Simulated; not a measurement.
`C[Se][InH][F]` + HCl → `C[Se][InH][Cl]` + H–F  (ligand exchange at the In–F bond)

Calculated with an electronic-structure code (gas phase, PBE0-D4/def2-TZVP geometries, no zero-point term in ΔE). CCSD(T)/CBS adds triple-zeta CCSD(T) − MP2 to the extrapolated MP2 energy (def2 sets, frozen cores). This one scheme is used for every species. DFT in def2-TZVPP. B3LYP here is the variant with VWN-RPA as its local correlation; programs differ in this. HSE06 is defined as in plane-wave codes. Elements past krypton have def2 core potentials. For In, Se outer-core shells are correlated without core-valence functions, which leaves a few kJ/mol of doubt a bond. Scalar relativity is left out up to krypton. One conformer a species, not always the lowest.

```json
{"level": "LDA (SPW92)", "ΔE (kJ/mol)": "-50.3", "difference from CCSD(T)/CBS": "7.9"}
{"level": "PBE-D4", "ΔE (kJ/mol)": "-49.5", "difference from CCSD(T)/CBS": "8.7"}
{"level": "revPBE-D4", "ΔE (kJ/mol)": "-50.0", "difference from CCSD(T)/CBS": "8.2"}
{"level": "BLYP-D4", "ΔE (kJ/mol)": "-43.6", "difference from CCSD(T)/CBS": "14.6"}
{"level": "r2SCAN-D4", "ΔE (kJ/mol)": "-50.3", "difference from CCSD(T)/CBS": "7.9"}
{"level": "B97M-V", "ΔE (kJ/mol)": "-47.8", "difference from CCSD(T)/CBS": "10.4"}
{"level": "PBE0-D4", "ΔE (kJ/mol)": "-59.4", "difference from CCSD(T)/CBS": "-1.2"}
{"level": "B3LYP-D4", "ΔE (kJ/mol)": "-51.7", "difference from CCSD(T)/CBS": "6.5"}
{"level": "r2SCANh-D4", "ΔE (kJ/mol)": "-54.1", "difference from CCSD(T)/CBS": "4.1"}
{"level": "HSE06-D4", "ΔE (kJ/mol)": "-60.1", "difference from CCSD(T)/CBS": "-1.9"}
{"level": "BHLYP-D4", "ΔE (kJ/mol)": "-60.1", "difference from CCSD(T)/CBS": "-1.9"}
{"level": "CAM-B3LYP-D4", "ΔE (kJ/mol)": "-47.5", "difference from CCSD(T)/CBS": "10.7"}
{"level": "ωB97X-V", "ΔE (kJ/mol)": "-50.0", "difference from CCSD(T)/CBS": "8.2"}
{"level": "ωB97M-V", "ΔE (kJ/mol)": "-53.3", "difference from CCSD(T)/CBS": "4.9"}
{"level": "B2PLYP", "ΔE (kJ/mol)": "-50.6", "difference from CCSD(T)/CBS": "7.6"}
{"level": "PBE-QIDH", "ΔE (kJ/mol)": "-62.6", "difference from CCSD(T)/CBS": "-4.4"}
{"level": "revPBE", "ΔE (kJ/mol)": "-45.2", "difference from CCSD(T)/CBS": "13.0"}
{"level": "BLYP", "ΔE (kJ/mol)": "-37.1", "difference from CCSD(T)/CBS": "21.1"}
{"level": "r2SCAN", "ΔE (kJ/mol)": "-49.4", "difference from CCSD(T)/CBS": "8.8"}
{"level": "PBE0", "ΔE (kJ/mol)": "-56.2", "difference from CCSD(T)/CBS": "2.0"}
{"level": "B3LYP", "ΔE (kJ/mol)": "-46.0", "difference from CCSD(T)/CBS": "12.2"}
{"level": "r2SCANh", "ΔE (kJ/mol)": "-53.1", "difference from CCSD(T)/CBS": "5.1"}
{"level": "r2SCAN0", "ΔE (kJ/mol)": "-58.0", "difference from CCSD(T)/CBS": "0.2"}
{"level": "HSE06", "ΔE (kJ/mol)": "-56.9", "difference from CCSD(T)/CBS": "1.3"}
{"level": "BHLYP", "ΔE (kJ/mol)": "-53.9", "difference from CCSD(T)/CBS": "4.3"}
{"level": "CAM-B3LYP", "ΔE (kJ/mol)": "-44.0", "difference from CCSD(T)/CBS": "14.2"}
{"level": "LC-ωPBE", "ΔE (kJ/mol)": "-46.2", "difference from CCSD(T)/CBS": "12.0"}
{"level": "RPA@PBE/def2-TZVPP", "ΔE (kJ/mol)": "-50.9", "difference from CCSD(T)/CBS": "7.3"}
{"level": "HF/def2-SVP", "ΔE (kJ/mol)": "-61.4", "difference from CCSD(T)/CBS": "-3.2"}
{"level": "MP2/def2-SVP", "ΔE (kJ/mol)": "-49.0", "difference from CCSD(T)/CBS": "9.2"}
{"level": "CCSD/def2-SVP", "ΔE (kJ/mol)": "-47.9", "difference from CCSD(T)/CBS": "10.3"}
{"level": "HF/def2-TZVPP", "ΔE (kJ/mol)": "-62.2", "difference from CCSD(T)/CBS": "-4.0"}
{"level": "SCS-MP2/def2-TZVPP", "ΔE (kJ/mol)": "-57.7", "difference from CCSD(T)/CBS": "0.5"}
{"level": "CCSD/def2-TZVPP", "ΔE (kJ/mol)": "-57.9", "difference from CCSD(T)/CBS": "0.3"}
{"level": "CCSD(T)/def2-TZVPP", "ΔE (kJ/mol)": "-57.2", "difference from CCSD(T)/CBS": "1.0"}
{"level": "HF/def2-QZVPP", "ΔE (kJ/mol)": "-60.2", "difference from CCSD(T)/CBS": "-2.0"}
{"level": "SCS-MP2/def2-QZVPP", "ΔE (kJ/mol)": "-57.8", "difference from CCSD(T)/CBS": "0.4"}
{"level": "HF/CBS(def2)", "ΔE (kJ/mol)": "-59.9", "difference from CCSD(T)/CBS": "-1.7"}
{"level": "MP2/CBS(def2)", "ΔE (kJ/mol)": "-64.5", "difference from CCSD(T)/CBS": "-6.3"}
{"level": "CCSD/CBS(def2)", "ΔE (kJ/mol)": "-58.8", "difference from CCSD(T)/CBS": "-0.6"}
{"level": "CCSD(T)/CBS", "ΔE (kJ/mol)": "-58.2", "difference from CCSD(T)/CBS": "0"}
```

Largest T1 diagnostic among the species: 0.014.

From PBE to PBE0 (25 % exact exchange), in def2-TZVPP and without D4, ΔE moves by −10.2 kJ/mol. Leaving LDA and LC-ωPBE aside and taking each functional with its dispersion term where it has one, the values spread over 19.0 kJ/mol, from PBE-QIDH to BLYP-D4. LDA lies −4.3 kJ/mol from PBE without D4.

CCSD(T)/CBS has its own doubt, a few kJ/mol and more with outer-core shells, so smaller differences from it don't rank the levels.

Wall-clock times of runs on species here (2 to 8 atoms): CCSD(T)/def2-QZVPP single point (2 runs), 0.75 to 0.95 s each on 2 threads; PBE0-D4/def2-TZVPP single point (4 runs), 0.15 to 4.2 s each on 2 to 4 threads; r2SCAN-D4/def2-TZVPP single point (4 runs), 0.5 to 6.5 s each on 2 to 4 threads; CCSD(T)/def2-SVP single point (4 runs), 0.1 to 9.5 s each on 2 to 4 threads; wB97M-V/def2-TZVPP single point (4 runs), 0.55 to 15 s each on 2 to 4 threads; CCSD(T)/def2-TZVPP single point (4 runs), 0.25 s to 3.6 min each on 2 to 4 threads. The processor was Arm Neoverse V1 (where recorded). Some hosts were shared with other jobs. The program was a development build.
